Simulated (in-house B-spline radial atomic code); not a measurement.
How numerical settings move a run on Np, [Rn] 5f4 6d1 7s2. Computed with a B-spline radial code for spherical atoms: Dirac-Kohn-Sham LDA VWN5, spherical fractional occupations, Fermi nucleus of rms radius 5.74355 fm.

Command:
```bash
python run_scf.py task.json out
```
Settings of the sound reference run:
```
Z                93
electrons        93
configuration    [Rn] 5f4 6d1 7s2
hamiltonian      dirac
method           lda,vwn
spin_polarised   False
nucleus          fermi
rms_radius       5.743555
mass_number      237
atomic_mass      237.0482
speed_of_light   137.036
knot_spacing     0.22
spline_order     8
gauss_points     12
box_radius       50
max_iterations   70
damping          0.5
damped_steps     3
diis_vectors     10
tolerance        1e-08
start            Thomas-Fermi
```

Run time, properties included: 3.1 s on 1 thread of Arm Neoverse N1, on a shared host.

It converges in 11 iterations to -28845.686707 hartree, with 6d5/2 at -2.23451 eV. The other runs change the listed settings, some to values that make no sense; their results aren't properties of the atom or ion. Radii are in bohr (the nuclear one in fm), a minus after a letter asks for a j subshell, and «unchanged» means within 1e-8 hartree. The run stops when the residual is below 10 × tolerance × max(1, Z/10), or a noise floor if that is larger, and the energy moves by less than 1e-8 × √|E| hartree; so very loose and very tight tolerances often act alike.

| changed settings | outcome |
| --- | --- |
| damping = 0 | converged in 14 iterations, energy unchanged, 6d5/2 level -1.5e-06 eV |
| max_iterations = 50, damped_steps = 1, tolerance = 0.01, start = bare nucleus | converged in 14 iterations, energy unchanged, 6d5/2 level +1.8e-04 eV |
| first_knot = 0.000108, max_iterations = 50, damping = 0.2 | converged in 14 iterations, energy -4.07e-05 hartree from the reference, 6d5/2 level -4.7e-06 eV |
| gauss_points = 16, max_iterations = 3, damped_steps = 1, diis_vectors = 0 | not converged after 3 iterations, last residual 7.7e-02, last energy +3.58e-01 hartree from the reference |
| damping = 0.2 | converged in 14 iterations, energy unchanged, 6d5/2 level -4.9e-06 eV |
| max_iterations = 5 | not converged after 5 iterations, last residual 1.5e-02, last energy +1.34e-02 hartree from the reference |
| electrons = 94, configuration = [Rn] 5f4 6d1 7s2 3f1, max_iterations = 50 | stopped with error: there is no 3f shell |
| knot_spacing = 2 | converged in 9 iterations, energy +8.35e+03 hartree from the reference, 6d5/2 level -4.8e+01 eV (the program warns: 6d5/2 reaches the box edge; 2s1/2 reaches the box edge) |
| knot_spacing = 0.15 | converged in 11 iterations, energy -4.85e-07 hartree from the reference |
| knot_spacing = 1.4 | converged in 9 iterations, energy +2.46e+03 hartree from the reference, 6d5/2 level -3.3e+01 eV (the program warns: 6d5/2 reaches the box edge; 4s1/2 reaches the box edge) |
| knot_spacing = 0.3 | converged in 11 iterations, energy +2.31e-04 hartree from the reference, 6d5/2 level -1.2e-05 eV |
| knot_spacing = 1 | converged in 9 iterations, energy +5.45e+02 hartree from the reference, 6d5/2 level -9.5e+00 eV (the program warns: 5s1/2 reaches the box edge; 5p1/2 reaches the box edge) |
| max_iterations = 12 | converged in 11 iterations, energy unchanged |
| gauss_points = 5, max_iterations = 2, tolerance = 1e-13 | not converged after 2 iterations, last residual 3.6e-01, last energy +4.63e+00 hartree from the reference |
| knot_spacing = 0.55 | converged in 11 iterations, energy +4.07e+00 hartree from the reference, 6d5/2 level -2.3e-02 eV |

(1) What happens with method = hf, speed_of_light = 69.76503?

(2) What happens with electrons = 94, configuration = [Rn] 5f4 6d1 7s2 8p-1, max_iterations = 50?

(3) What happens with damping = 0.8?

(4) What happens with knot_spacing = 0.1?

Results:

(1) Stopped with error: Z/c is past the critical charge.

(2) Converged in 13 iterations to -28845.6854 hartree, a different physical problem (warning: 8p1/2 has a positive eigenvalue: unbound, held by the box).

(3) Converged in 13 iterations, energy unchanged, 6d5/2 level -1.2e-05 eV.

(4) Converged in 10 iterations, energy -9.10e-08 hartree from the reference, 6d5/2 level -7.7e-05 eV.
